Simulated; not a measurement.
Reactions of C2H6F2Si (`C[SiH](F)CF`).

Gas-phase electronic energies from the program, PBE0-D4/def2-TZVP geometries. CCSD(T)/CBS adds triple-zeta CCSD(T) − MP2 to the extrapolated MP2 energy (def2 sets, frozen cores). This one scheme is used for every species. Functionals use def2-TZVPP. def2 core potentials past Kr. For In outer-core shells are correlated without core-valence functions, which leaves a few kJ/mol of doubt a bond. Each species was taken in one conformer, which may not be the lowest.

```
                                                                                 reaction  r2SCAN-D4 (kcal/mol)  MP2/CBS(def2) (kcal/mol)  CCSD(T)/CBS(def2) (kcal/mol)
                                                `C[SiH](F)CF` + H–F → `C[SiH](F)F` + `CF`                 -42.3                     -41.8                         -41.4
                       `C[SiH](F)CF` + `[SiH3]O[SiH2]S` → `CS[SiH2]O[SiH3]` + `FC[SiH2]F`                  16.5                      15.7                          15.8
                                              `C[SiH](F)CF` + `BO` → `BO[SiH](C)F` + `CF`                 -29.1                     -30.8                         -30.0
                                                `C[SiH](F)CF` + H₂S → `C[SiH](F)S` + `CF`                 -20.4                     -21.7                         -20.1
                                  `C[SiH](F)CF` + `N[SiH2]F` → `C[SiH](F)N[SiH2]F` + `CF`                 -21.9                     -23.6                         -22.9
                                             `C[SiH](F)CF` + `CSS` → `CSSCF` + `C[SiH2]F`                   1.8                       1.4                           2.3
                                               `C[SiH](F)CF` + HCl → `C[SiH](F)CCl` + H–F                  -8.9                     -14.3                         -11.7
                         `C[SiH](F)CF` + `O[SiH2][SiH3]` → `FCO[SiH2][SiH3]` + `C[SiH2]F`                   7.1                       8.6                           7.9
`C[SiH](F)CF` + `C[N](C)[In]([OH])[O][SiH3]` → `C[O][In]([O][SiH3])[N](C)C` + `FC[SiH2]F`                  28.2                      29.8                          28.2
```

Largest T1 diagnostic: 0.015, for `C[O][In]([O][SiH3])[N](C)C`.

Wall-clock times of runs on species here (2 to 20 atoms): PBE0-D4/def2-TZVPP single point (22 runs), 0.15 to 7.5 s each on 2 to 4 threads, plus one NVIDIA H100 GPU for 3 of the runs; r2SCAN-D4/def2-TZVPP single point (22 runs), 0.45 to 7 s each on 2 to 4 threads, plus one NVIDIA H100 GPU for 3 of the runs; CCSD(T)/def2-TZVPP single point (22 runs), 0.25 s to 5.3 min each on 2 to 4 threads, plus one NVIDIA H100 GPU for 6 of the runs; PBE0-D4/def2-TZVP vibrational analysis (14 runs), 1.2 s to 2.7 min each on 2 threads, plus one NVIDIA H100 GPU for one of the runs. They ran on various AMD EPYC, Arm Neoverse and Intel Xeon processors (where recorded). Some hosts and some GPUs were shared, so the times are rough. The program was a development build.
